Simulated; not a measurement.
Consider the formal exchange of groups at the Si–C bond: `NC(=O)[SiH3]` + `BN(C)C` → `BN(C)[SiH3]` + `CC(N)=O`.

Computed with an electronic-structure code on PBE0-D4/def2-TZVP structures; ΔE is electronic, products minus reactants. CBS: MP2 limit from def2 TZ/QZ plus the TZ coupled-cluster correction, frozen cores. DFT in def2-TZVPP. One conformer a species, not always the lowest.

`NC(=O)[SiH3]`:

Z-matrix (Å, degrees):
```
Si
C 1 1.923
H 1 1.482 2 107.6
H 1 1.491 2 111.8 3 120.4
H 1 1.482 2 107.6 3 -119.2
O 2 1.216 1 118.4 3 59.6
N 2 1.354 1 118.7 3 -120.5
H 7 1.009 2 119.1 1 -180.0
H 7 1.003 2 121.7 1 0.0
```

`BN(C)C`:

Z-matrix (Å, degrees):
```
C
N 1 1.445
H 1 1.096 2 110.9
H 1 1.088 2 109.9 3 -120.3
H 1 1.096 2 110.9 3 119.4
C 2 1.445 1 113.1 3 -59.7
B 2 1.385 1 123.4 3 120.3
H 6 1.096 2 110.9 1 59.7
H 6 1.096 2 110.9 1 -59.6
H 6 1.088 2 109.9 1 -180.0
H 7 1.198 2 118.9 1 -180.0
H 7 1.198 2 118.9 1 0.0
```

`BN(C)[SiH3]`:

Z-matrix (Å, degrees):
```
C
N 1 1.458
H 1 1.090 2 109.8
H 1 1.095 2 111.1 3 120.0
H 1 1.095 2 111.1 3 -120.0
Si 2 1.751 1 115.8 3 -180.0
B 2 1.396 1 121.9 3 0.1
H 6 1.488 2 109.3 1 -58.8
H 6 1.488 2 109.3 1 58.7
H 6 1.479 2 109.3 1 180.0
H 7 1.197 2 119.3 1 180.0
H 7 1.200 2 119.3 1 -0.0
```

`CC(N)=O`:

```xyz
9

C     0.384    0.126    1.025
C     0.165   -0.481   -0.339
N    -0.677    0.201   -1.157
O     0.711   -1.506   -0.684
H     1.432    0.417    1.107
H    -0.244    0.994    1.229
H     0.197   -0.641    1.778
H    -1.127    1.051   -0.877
H    -0.840   -0.161   -2.081
```

```tsv
level	ΔE (kcal/mol)
r2SCAN	-22.6
CCSD/CBS(def2)	-24.3
```

What does CCSD(T)/CBS give? (An estimate is asked.)

The program gave: -23.5 kcal/mol. The listed levels differ from it by 0.9, -0.8 kcal/mol.

Largest T1 diagnostic among the species: 0.016.

From BLYP to BHLYP (50 % exact exchange), in def2-TZVPP and without D4, ΔE moves by −4.8 kcal/mol. At CCSD(T), def2-SVP lies +2.5 kcal/mol from the extrapolated value and def2-TZVPP +0.1 kcal/mol.

CCSD(T)/CBS has its own doubt, a few kJ/mol and more with outer-core shells, so smaller differences from it don't rank the levels.

Wall times of runs on species here (9 to 12 atoms): PBE0-D4/def2-TZVPP single point (4 runs), 1.5 to 6 s each; CCSD(T)/def2-SVP single point (4 runs), 1.8 to 8.5 s each; PBE0-D4/def2-TZVP relaxation (4 runs), 13 to 52 s each; CCSD(T)/def2-TZVPP single point (4 runs), 42 s to 11 min each; PBE0-D4/def2-TZVP vibrational analysis (4 runs), 54 s to 5 min each. They ran on 2 to 4 threads of Arm Neoverse V1 (where recorded). Some hosts were shared, and the program was a development build.
